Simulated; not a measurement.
Program: an electronic-structure code. Geometries: PBE0-D4/def2-TZVP. ΔE: electronic, gas phase. CCSD(T)/CBS is the MP2 limit (def2-TZVPP, def2-QZVPP) plus CCSD(T) − MP2 in def2-TZVPP, frozen cores. Functionals use def2-TZVPP. Each species was taken in one conformer, which may not be the lowest.

`CC[Si]F` + `CCCCS` → `CC[Si]C` + `FCCCS`  (formal exchange of groups at the Si–F bond)

`CC[Si]F`:

Cartesian coordinates in Å:
```
C 0.367 0.684 0.550
C -0.121 -0.708 0.170
Si -0.515 -1.097 -1.638
F -0.701 0.405 -2.218
H -0.319 1.454 0.192
H 0.466 0.800 1.632
H 1.343 0.896 0.108
H -1.077 -0.939 0.675
H 0.558 -1.494 0.530
```

`CCCCS`:

Z-matrix (Å, degrees):
```
C
C 1 1.519
H 1 1.093 2 111.1
H 1 1.093 2 111.1 3 -119.6
H 1 1.092 2 111.5 3 120.2
C 2 1.521 1 112.7 3 59.7
H 2 1.096 1 109.7 3 -178.3
H 2 1.096 1 109.7 3 -62.2
C 6 1.516 2 112.6 1 179.6
H 6 1.095 2 110.1 1 -58.4
H 6 1.096 2 109.5 1 58.0
S 9 1.811 6 114.4 2 177.5
H 9 1.094 6 110.5 2 60.2
H 9 1.093 6 111.2 2 -58.3
H 12 1.343 9 96.7 6 62.1
```

`CC[Si]C`:

```xyz
12

C    -0.822    0.171   -1.140
C     0.542   -0.490   -0.998
Si    1.250   -1.014    0.688
C     0.311    0.173    1.832
H    -0.899    1.076   -0.533
H    -1.032    0.454   -2.175
H    -1.624   -0.500   -0.821
H     1.339    0.206   -1.327
H     0.644   -1.337   -1.687
H     0.415    1.213    1.498
H    -0.763   -0.054    1.792
H     0.639    0.104    2.870
```

`FCCCS`:

Cartesian coordinates in Å:
```
F 0.122 1.881 1.160
C 0.842 0.719 0.921
C -0.103 -0.405 0.587
C -0.913 -0.168 -0.677
S 0.066 -0.073 -2.200
H 1.527 0.920 0.092
H 1.418 0.495 1.823
H 0.480 -1.328 0.495
H -0.792 -0.547 1.427
H -1.682 -0.932 -0.796
H -1.423 0.796 -0.618
H 0.458 -1.358 -2.216
```

Question: Is it downhill or uphill in electronic energy at CCSD(T)/CBS, and by how much? (Estimate.)

Answer: The calculation gave: Uphill: ΔE = +212.0 kJ/mol.

Question: What do these levels give: r2SCAN-D4, r2SCANh-D4, BHLYP-D4, ωB97X-V, PBE, PBE0, BHLYP, RPA@PBE/def2-TZVPP, MP2/def2-SVP, CCSD(T)/def2-TZVPP, HF/CBS(def2), MP2/CBS(def2)? (Best estimate.)

Answer: the program gave: r2SCAN-D4 204.0, r2SCANh-D4 204.7, BHLYP-D4 208.9, ωB97X-V 205.3, PBE 199.6, PBE0 202.5, BHLYP 212.7, RPA@PBE/def2-TZVPP 205.0, MP2/def2-SVP 209.6, CCSD(T)/def2-TZVPP 208.4, HF/CBS(def2) 215.9, MP2/CBS(def2) 220.6 kJ/mol.

Largest T1 diagnostic among the species: 0.013.

Leaving LDA and LC-ωPBE aside and taking each functional with its dispersion term where it has one, the values, not all of them listed here, spread over 17.5 kJ/mol, from revPBE-D4 to B2PLYP. From BLYP to BHLYP (50 % exact exchange), in def2-TZVPP and without D4, ΔE moves by +5.3 kJ/mol.

Wall-clock times of runs on species here (9 to 15 atoms): revPBE-D4/def2-TZVPP single point (4 runs), 1.3 to 3.1 s each; PBE0-D4/def2-TZVPP single point (4 runs), 1.8 to 4.6 s each; r2SCAN-D4/def2-TZVPP single point (4 runs), 2.6 to 7.5 s each; r2SCANh-D4/def2-TZVPP single point (4 runs), 2.7 to 8 s each; MP2/def2-QZVPP single point (4 runs), 15 to 45 s each; PBE0-D4/def2-TZVP vibrational analysis (4 runs), 66 s to 4.7 min each. They ran on 2 to 4 threads of Arm Neoverse V1 or Intel Xeon Platinum 8488C (where recorded). Some hosts were shared, and the program was a development build.
